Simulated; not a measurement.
Reactions of `N[SiH]([SiH3])[SeH]`.

Gas-phase electronic energies from the program, PBE0-D4/def2-TZVP geometries. CBS: MP2 limit from def2 TZ/QZ plus the TZ coupled-cluster correction, frozen cores. This one scheme is used for every species. DFT in def2-TZVPP. def2 core potentials past Kr. For Se, Te outer-core shells are correlated without core-valence functions, which leaves a few kJ/mol of doubt a bond. Scalar relativity is left out up to krypton. One conformer a species, not always the lowest.

```json
{"reaction": "`N[SiH]([SiH3])[SeH]` + `C[SiH](F)S` → `C[SiH](F)[SeH]` + `N[SiH]([SiH3])S`", "CCSD(T)/CBS(def2) (kJ/mol)": "2"}
{"reaction": "`N[SiH]([SiH3])[SeH]` + `[OH][Al]([SH])[Cl]` → `[SiH3][O][Al]([SH])[Cl]` + `N[SiH2][SeH]`", "CCSD(T)/CBS(def2) (kJ/mol)": "-112"}
{"reaction": "`N[SiH]([SiH3])[SeH]` + `CO[SiH2]C` → `CO[SiH](C)[SeH]` + `N[SiH2][SiH3]`", "CCSD(T)/CBS(def2) (kJ/mol)": "-7"}
{"reaction": "`N[SiH]([SiH3])[SeH]` + `[CH3][AlH][OH]` → `[CH3][Al]([OH])[SeH]` + `N[SiH2][SiH3]`", "CCSD(T)/CBS(def2) (kJ/mol)": "?"}
{"reaction": "`N[SiH]([SiH3])[SeH]` + `OCF` → `FCO[SiH3]` + `N[SiH2][SeH]`", "CCSD(T)/CBS(def2) (kJ/mol)": "?"}
{"reaction": "`N[SiH]([SiH3])[SeH]` + CH₃OH → `CO[SiH](N)[SiH3]` + H₂Se", "CCSD(T)/CBS(def2) (kJ/mol)": "-35"}
{"reaction": "`N[SiH]([SiH3])[SeH]` + `O[SiH3]` → `N[SiH]([SiH3])O[SiH3]` + H₂Se", "CCSD(T)/CBS(def2) (kJ/mol)": "-53"}
{"reaction": "`N[SiH]([SiH3])[SeH]` + `BNCC=C` → `BN([SiH3])CC=C` + `N[SiH2][SeH]`", "CCSD(T)/CBS(def2) (kJ/mol)": "?"}
{"reaction": "`N[SiH]([SiH3])[SeH]` + `OB(O)[TeH]` → `OB(O)[Te][SiH3]` + `N[SiH2][SeH]`", "CCSD(T)/CBS(def2) (kJ/mol)": "-72"}
{"reaction": "`N[SiH]([SiH3])[SeH]` + `CC(N)O` → `CC(O)N[SiH3]` + `N[SiH2][SeH]`", "CCSD(T)/CBS(def2) (kJ/mol)": "-49"}
```

Question: Fill in the missing values. (Estimate.)

Answer: the program gave: `N[SiH]([SiH3])[SeH]` + `[CH3][AlH][OH]` → `[CH3][Al]([OH])[SeH]` + `N[SiH2][SiH3]`: -54.9 kJ/mol; `N[SiH]([SiH3])[SeH]` + `OCF` → `FCO[SiH3]` + `N[SiH2][SeH]`: -85.0 kJ/mol; `N[SiH]([SiH3])[SeH]` + `BNCC=C` → `BN([SiH3])CC=C` + `N[SiH2][SeH]`: -39.8 kJ/mol.

Largest T1 diagnostic: 0.012, for `BN([SiH3])CC=C`.

Wall times of runs on species here (3 to 16 atoms): PBE0-D4/def2-TZVPP single point (25 runs), 0.56 to 7.5 s each on 2 to 4 threads, plus one NVIDIA H100 GPU for 3 of the runs; PBE0-D4/def2-TZVP relaxation (25 runs), 3.7 to 92 s each on 2 to 4 threads, plus one NVIDIA H100 GPU for 3 of the runs; CCSD(T)/def2-TZVPP single point (25 runs), 1.4 s to 6.2 min each on 2 to 4 threads, plus one NVIDIA H100 GPU for 4 of the runs; PBE0-D4/def2-TZVP vibrational analysis (20 runs), 4.5 s to 3.9 min each on 2 to 4 threads. They ran on various AMD EPYC, Arm Neoverse and Intel Xeon processors (where recorded). Some hosts and some GPUs were shared with other jobs. The program was a development build.
